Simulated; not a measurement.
Valence configurations of Hs+ (all share [Rn]). All-electron calculation, non-relativistic Kohn-Sham, LDA (Slater exchange, Perdew-Wang correlation), spin-polarised, spherical densities, point nucleus; open shells are filled with parallel spins first (spin-orbit coupling, left out, can overturn this in heavy ions); relativity is left out, which matters for an element this heavy. Program: a radial shooting solver on a logarithmic mesh with Libxc functionals. Energies are relative to 5f14 6d5 7s2; eigenvalues in eV for spin up.

| valence | E (eV) | moment (Bohr magnetons) | e(5f) | e(6d) | e(7p) | e(7s) |
|---|---|---|---|---|---|---|
| 5f14 6d5 7s2 | 0.000 | 5 | -71.198 | -18.940 | - | -12.278 |
| 5f14 6d5 7s1.5 7p0.5 | 1.503 | 6 | -71.656 | -19.403 | -8.284 | -12.739 |
| 5f14 6d5 7s1 7p1 | 2.708 | 7 | -72.061 | -19.816 | -8.641 | -13.134 |
| 5f13 6d6 7s2 | 56.770 | 5 | -78.378 | -20.071 | - | -12.390 |
| 5f14 6d4.5 7s2 7p0.5 | 5.779 | 5 | -73.496 | -20.590 | -8.555 | -13.153 |
| 5f11 6d6 7s2 7p2 | 214.41 | 9 | -102.42 | -29.986 | -10.827 | -16.316 |
| 5f12 6d7 7s2 | 118.52 | 5 | -85.570 | -21.167 | - | -12.486 |
| 5f13 6d5 7s2 7p1 | 67.463 | 7 | -83.014 | -23.791 | -9.366 | -14.281 |
| 5f13 6d5.5 7s2 7p0.5 | 61.940 | 6 | -80.702 | -21.947 | -8.666 | -13.365 |
| 5f14 6d4 7s2 7p1 | 12.038 | 5 | -75.786 | -22.208 | -9.201 | -13.982 |

NIST lists [Rn] 5f14 6d5 7s2 as the ground configuration; this level of theory agrees among the configurations tried. The energies are those of spherical high-spin densities, not of single terms. Relativity is left out, which favours d and f over s occupation in heavy atoms.

Cost: 10 timed runs behind this took 0.27 to 0.35 s of wall time each (median 0.29 s), on one thread (processor not recorded).
